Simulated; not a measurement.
Polarisability of neutral curium, [Rn] 5f7 6d1 7s2, at imaginary frequency. All-electron calculation, scalar-relativistic Kohn-Sham, PBE, spin-polarised, spherical densities, finite nucleus; open shells are filled with parallel spins first (spin-orbit coupling, left out, can overturn this in heavy ions); Fermi nuclear charge, rms radius 5.8153 fm. Program: a radial shooting solver on a logarithmic mesh with Libxc functionals. Response by self-consistent Sternheimer equations with the Hartree and adiabatic LDA kernel, the relativistic mass of each level held fixed and spin-orbit coupling left out.

w (hartree),alpha1(iw) (bohr^3)
0.00266,135.3
0.0143,132.9
0.0360,122.7
0.0697,103.4
0.118,78.25
0.186,53.55
0.280,34.49
0.413,21.80
0.605,13.83
0.892,8.777
1.35,5.384
2.12,3.034
3.59,1.472
6.94,0.5450
17.5,0.1199

Static values: alpha1 = 135.4 bohr^3 (20.07 angstrom^3; uncoupled 260.6). C6 = 2053, triple-dipole C9 = 188700 atomic units. One-pole (London) frequency 4 C6 / (3 alpha1^2) = 0.149 hartree, against 0.090 for minus the highest occupied eigenvalue. Recommended static value: 144 bohr^3 (Schwerdtfeger and Nagle, 2023 table).

Timing: the calculation behind this took 2.1 s on one thread (processor not recorded).
